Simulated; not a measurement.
Si(vinyl)(OAc)3 (C₈H₁₂O₆Si). Charge 0, multiplicity 3. Geometry PBE-D4/def2-SVP, that of the neutral singlet; atoms count from 1.

Cartesian coordinates in Å:
```
Si 0.0404 -0.4796 -0.3185
C 0.6161 -1.3944 -1.8134
C 1.9225 -1.5690 -2.0966
H -0.1593 -1.7959 -2.4882
H 2.7134 -1.1728 -1.4384
H 2.2527 -2.1111 -2.9994
O -0.9779 -1.3911 0.7126
C -2.1277 -1.9109 0.1987
C -2.9419 -2.6261 1.2438
O -2.4265 -1.7873 -0.9753
H -3.8467 -3.0611 0.7861
H -3.2236 -1.9135 2.0448
H -2.3311 -3.4179 1.7211
O -0.8779 0.9205 -0.6372
C -0.2498 2.0569 -1.0551
C -1.1955 3.2246 -1.1220
O 0.9402 2.0834 -1.3089
H -0.6951 4.0924 -1.5847
H -1.5089 3.4786 -0.0888
H -2.1107 2.9512 -1.6819
O 1.4164 -0.1896 0.6321
C 1.5013 0.7797 1.5951
C 2.9130 0.9244 2.0993
O 0.5450 1.4313 1.9592
H 2.9386 1.6154 2.9593
H 3.5432 1.3251 1.2791
H 3.3295 -0.0633 2.3772
```

At PBE0-D4/def2-SVP a singlet of charge 0 lies 3.99 eV below the triplet at the same geometry.

Problem. Estimate the Mulliken populations from the PBE0/def2-SVP orbitals of the program.

Solution. 
```
atom  charge (e)  spin (α − β)
 Si1        1.05          0.02
  C2       -0.28          1.01
  C3       -0.08          1.10
  H4        0.10         -0.05
  H5        0.08         -0.06
  H6        0.07         -0.06
  O7       -0.44          0.01
  C8        0.22          0.01
  C9       -0.07          0.00
 O10       -0.26          0.00
 H11        0.07          0.00
 H12        0.09          0.00
 H13        0.08          0.00
 O14       -0.44          0.01
 C15        0.22          0.00
 C16       -0.06          0.00
 O17       -0.27          0.01
 H18        0.07          0.00
 H19        0.09          0.00
 H20        0.08          0.00
 O21       -0.46          0.00
 C22        0.22          0.00
 C23       -0.07          0.00
 O24       -0.25          0.00
 H25        0.07          0.00
 H26        0.09          0.00
 H27        0.08          0.00
```
Mulliken values and Mayer orders depend strongly on the basis.

Problem. Where does the spin sit?

Solution. Summed by element: Si 0.02, C 2.12, H -0.17, O 0.03, of 2 unpaired in all. Largest on single atoms: C3 1.10, C2 1.01, H6 -0.06.

Problem. And the Mayer bond orders between bonded heavy atoms (over 0.3)?

Solution. Si1–C2 1.08 (1.84 Å); Si1–O7 0.93 (1.71 Å); Si1–O14 0.93 (1.70 Å); Si1–O21 0.94 (1.70 Å); C2–C3 0.95 (1.35 Å); O7–C8 1.09 (1.36 Å); C8–C9 1.03 (1.51 Å); C8–O10 2.01 (1.22 Å); O14–C15 1.08 (1.36 Å); C15–C16 1.03 (1.50 Å); C15–O17 2.00 (1.22 Å); O21–C22 1.05 (1.37 Å); C22–C23 1.03 (1.51 Å); C22–O24 2.05 (1.21 Å).
